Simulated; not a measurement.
Reaction (formal exchange of groups at the Si–N bond): `N[SiH2]B(F)F` + CH₄ → `C[SiH2]B(F)F` + NH₃

Isolated molecules relaxed with PBE0-D4/def2-TZVP; ΔE leaves out vibrations. CCSD(T)/CBS is the MP2 limit (def2-TZVPP, def2-QZVPP) plus CCSD(T) − MP2 in def2-TZVPP, frozen cores. This one scheme is used for every species. Functionals use def2-TZVPP. One conformer a species, not always the lowest.

```tsv
species	ωB97X-V energy (Eh)
`N[SiH2]B(F)F`	-571.32117
CH₄	-40.51649
`C[SiH2]B(F)F`	-555.25775
NH₃	-56.56247
```

Task: Work out ΔE.

Result: ΔE = (-555.25775) + (-56.56247) − (-571.32117) − (-40.51649) = 0.01744 Eh = +0.47 eV. CCSD(T)/CBS gives +0.46 eV.

Largest T1 diagnostic among the species: 0.013.

In def2-TZVPP, CCSD(T) changes the Hartree–Fock value by −0.12 eV (the triples alone add −0.01 eV) and MP2 changes it by −0.10 eV.

Wall times of runs on species here: CCSD(T)/def2-TZVPP single point (4 runs), 0.55 to 85 s each. They ran on 2 to 4 threads of various AMD EPYC and Arm Neoverse processors (where recorded). Some shared hosts; development build.
